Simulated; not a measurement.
The einsteinium ion Es8+, configuration [Rn] 5f5. All-electron calculation, Dirac Kohn-Sham, PBE, spin-unpolarised, spherical densities, finite nucleus; open shells fill j = l - 1/2 first; Fermi nuclear charge, rms radius 5.85 fm (estimated from 0.836 A^(1/3) + 0.57 fm). Program: a radial shooting solver on a logarithmic mesh with Libxc functionals.

X-ray form factor f0, the Fourier transform of the density (f0(0) = 91):

sin(theta)/lambda (1/angstrom),f0 (electrons)
0.05,90.371
0.1,88.554
0.15,85.746
0.2,82.225
0.25,78.292
0.3,74.223
0.4,66.453
0.5,59.773
0.6,54.226
0.8,45.526
1,38.874
1.25,32.482
1.5,27.458
2,20.046

Run time: the run behind this needed 0.19 s of wall time on one thread (processor not recorded).
